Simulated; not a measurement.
Lv0.75+, 115.25 electrons, occupied as [Rn] 5f14 6d10 7s2 7p3.25 (fractional occupations, a model configuration). Method: Dirac Kohn-Sham, PBE, spin-unpolarised, spherical densities, finite nucleus; open shells are shared between the two j in proportion to 2j + 1; Fermi nuclear charge, rms radius 6.12 fm (estimated from 0.836 A^(1/3) + 0.57 fm); computed with a radial shooting solver on a logarithmic mesh with Libxc functionals.

Normalised radial functions P(r) = r R(r) (large component), r in bohr:

```
   r/bohr * 6d3/2, o 7s1/2, + 7p1/2 (the largest magnitude, 0.985, reaches the edge; | marks zero, & curves that meet)
  0.00215                             *+o
 0.003447                             *+o
  0.00557                             * &
 0.009001                             &  +
  0.01455                           o |* +
  0.02351                          o  | +*
  0.03799                            &|     *
   0.0614                         +   |   o  *
  0.09843                             + &
   0.1591                    *  o     |    +
   0.2571                          &  |  o
   0.4155                        +    |    o        *
   0.6714                 o        *  |         +
    1.085  *                         +|     o
    1.754         +*                  |                       o
    2.811             +          *    |           o
    4.543                         +   * o
    7.342                             &
```

6d3/2: eigenvalue -34.998 eV, 3 radial nodes at r = 0.109, 0.278, 0.641 bohr, <r> = 1.36 bohr, 90 % of the charge inside 1.99 bohr. 7s1/2: eigenvalue -26.673 eV, 6 radial nodes at r = 0.00923, 0.0415, 0.109, 0.235, 0.473, 0.990 bohr, <r> = 1.95 bohr, 90 % of the charge inside 2.80 bohr. 7p1/2: eigenvalue -15.954 eV, 5 radial nodes at r = 0.0327, 0.101, 0.231, 0.482, 1.05 bohr, <r> = 2.29 bohr, 90 % of the charge inside 3.34 bohr.

The run behind this took 0.35 s of wall time on one thread (processor not recorded).
